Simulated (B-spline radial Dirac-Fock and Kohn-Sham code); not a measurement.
X-ray scattering factor of Co⁵⁺

System: the Co⁵⁺ ion in the configuration 1s2 2s2 2p6 3s2 3p6 3d4.

Input file task.json (cfg lists n, l and occupation; rrms is the nuclear radius in fm):

```json
{"items": [{
  "Z": 27,
  "q": 5,
  "cfg": [[1, 0, 2], [2, 0, 2], [2, 1, 6], [3, 0, 2], [3, 1, 6], [3, 2, 4]],
  "A": 59,
  "rrms": 3.7875,
  "do": ["scatter"],
  "s": [0.0, 0.08, 0.1, 0.12, 0.14, 0.18, 0.22, 0.27, 0.33, 0.4, 0.49, 0.6, 0.74, 0.9, 1.11, 1.36, 1.66, 2.04, 2.5, 3.06, 3.76, 4.6, 5.64],
  "pz": [0, 0.1, 0.14, 0.2, 0.28, 0.4, 0.57, 0.81, 1.1, 1.6, 2.3, 3.2, 4.6, 6.5, 9.2, 13.0, 19.0, 26.0, 37.0, 53.0, 75.0],
  "hv_scatter": [1000, 2000, 8047.8, 20000, 100000, 200000, 500000, 1000000]
}]}
```

Launch: `python xray_run.py task.json out`

Method: Dirac-Fock densities. Computed with an atomic code on a B-spline grid. f₀ is the Fourier transform of the spherical electron density, S the Waller-Hartree incoherent function, and s = sin θ/λ. The electron scattering factor follows from the Mott-Bethe formula f_e = 0.023934 Å⁻¹·(Z − f₀)/s².

| s (Å⁻¹) | f₀ | S | f_e (Å) |
| --- | --- | --- | --- |
| 0 | 22.000 | 0.000 | – |
| 0.08 | 21.567 | 0.441 | 20.319 |
| 0.1 | 21.329 | 0.678 | 13.572 |
| 0.12 | 21.046 | 0.959 | 9.897 |
| 0.14 | 20.719 | 1.278 | 7.670 |
| 0.18 | 19.953 | 2.009 | 5.206 |
| 0.22 | 19.065 | 2.828 | 3.924 |
| 0.27 | 17.840 | 3.915 | 3.007 |
| 0.33 | 16.292 | 5.229 | 2.353 |
| 0.4 | 14.510 | 6.689 | 1.868 |
| 0.49 | 12.431 | 8.375 | 1.452 |
| 0.6 | 10.378 | 10.119 | 1.105 |
| 0.74 | 8.556 | 11.886 | 0.806 |
| 0.9 | 7.284 | 13.407 | 0.583 |
| 1.11 | 6.290 | 14.859 | 0.402 |
| 1.36 | 5.422 | 16.154 | 0.279 |
| 1.66 | 4.447 | 17.373 | 0.196 |
| 2.04 | 3.344 | 18.521 | 0.136 |
| 2.5 | 2.380 | 19.441 | 0.094 |
| 3.06 | 1.718 | 20.118 | 0.065 |
| 3.76 | 1.335 | 20.638 | 0.043 |
| 4.6 | 1.112 | 21.060 | 0.029 |
| 5.64 | 0.915 | 21.419 | 0.020 |

f₀ starts at the number of electrons, 22, and has fallen to half at s ≈ 0.57 Å⁻¹. The sum of ⟨r²⟩ over the electrons is 9.353 bohr². For an ion f_e diverges as s goes to zero, because of the net charge.
